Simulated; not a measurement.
Harmonic frequencies (cm⁻¹) at PBE0-D4/def2-TZVP from the program: 31, 65, 103, 290, 400, 437, 538, 576, 710, 847, 930, 936, 1188, 1428, 1442, 2176, 2199, 2205, 3037, 3118, 3156.

Problem. Which molecule is it?
A. `[CH3][Al][NH2]`•
B. `[CH3][GeH][Cl]`•
C. `[CH3][Ga][SiH3]`•
D. `CC[SiH]O`•

Solution. C.

Wall times of runs on species here: PBE0-D4/def2-TZVP vibrational analysis (4 runs), 48 to 99 s each. They ran on 2 to 4 threads of Intel Xeon Platinum 8175M (where recorded). Some shared hosts; development build.
